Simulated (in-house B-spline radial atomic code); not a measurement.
**RPA and G0W0 on TPSS: No**

Configuration [Rn] 5f14 7s2, mean-field start TPSS. Computed with a B-spline radial code for spherical atoms: all electrons, scalar-relativistic (spin-free one-electron X2C), finite nucleus, each spin shell either full or empty, empty states to l = 9 with an (l + 1/2)⁻⁴ tail; G0W0 by contour deformation at full frequency.

Without the two-electron picture change, the correlation of inner shells comes somewhat too large for so heavy an element.

Command:
```bash
python run_gw.py task.json out
```
Settings (radii: box in bohr, nucleus in fm):
```
Z                        102
electrons                102
configuration            [Rn] 5f14 7s2
hamiltonian              x2c
method                   tpss,tpss
lmax                     9
rms_radius               5.89892
spin_polarised           False
box_radius               40
intervals                71
ion_configuration        [Rn] 5f14 7s1
```

Run time, properties included: 28 s on 1 thread of Arm Neoverse N1, with other jobs on the host.

Energies (hartree):

```csv
term,value
mean-field total,-36598.74336
Hartree-Fock functional on these orbitals,-36588.96786
direct second order,-11.805
second-order exchange,2.8108
SOSEX correction,2.5779
```

Q: What is the RPA correlation energy, and what remains with SOSEX?

A: RPA gives -9.9486 hartree (-2.65 eV per electron); RPA + SOSEX gives -7.3707, and the second-order doubles -8.9942 hartree (no singles). SOSEX takes back 26 % of the RPA value.

Quasi-particle levels (eV):

| level | occupied | mean field | Σx - vxc | Σc | QP weight | G0W0 |
| --- | --- | --- | --- | --- | --- | --- |
| 7s | yes | -4.012 | -1.55 | ? | ? | ? |
| 7p | no | -0.763 | 1.88 | -0.91 | 0.864 | 0.208 |

G0W0 = mean field + (Σx - vxc) + Σc, with Σc (partial-wave tail included) taken at the quasi-particle energy. Only the outer levels were computed. Levels of low weight are left out. An empty level above zero is unbound and depends on the box.

Q: Where does G0W0 put 7s?

A: At -6.620 eV, with Σc = -1.06 eV and a quasi-particle weight of 0.762. The tabulated removal energy is 6.626 eV (NIST, measured); the calculation leaves out spin-orbit coupling, Breit and QED terms, and what these don't explain is the method's own error.

Q: What does it cost to remove one electron (to [Rn] 5f14 7s1) by differences of total energies, each species on its own start (correlation terms add to the Hartree-Fock functional)?

A: TPSS 6.430 eV, Hartree-Fock functional 5.329 eV, + RPA 6.948 eV, + RPA + SOSEX 6.602 eV, + second order 8.136 eV. Tabulated: 6.626 eV (NIST, measured); the calculation leaves out spin-orbit coupling, Breit and QED terms, and what these don't explain is the method's own error.
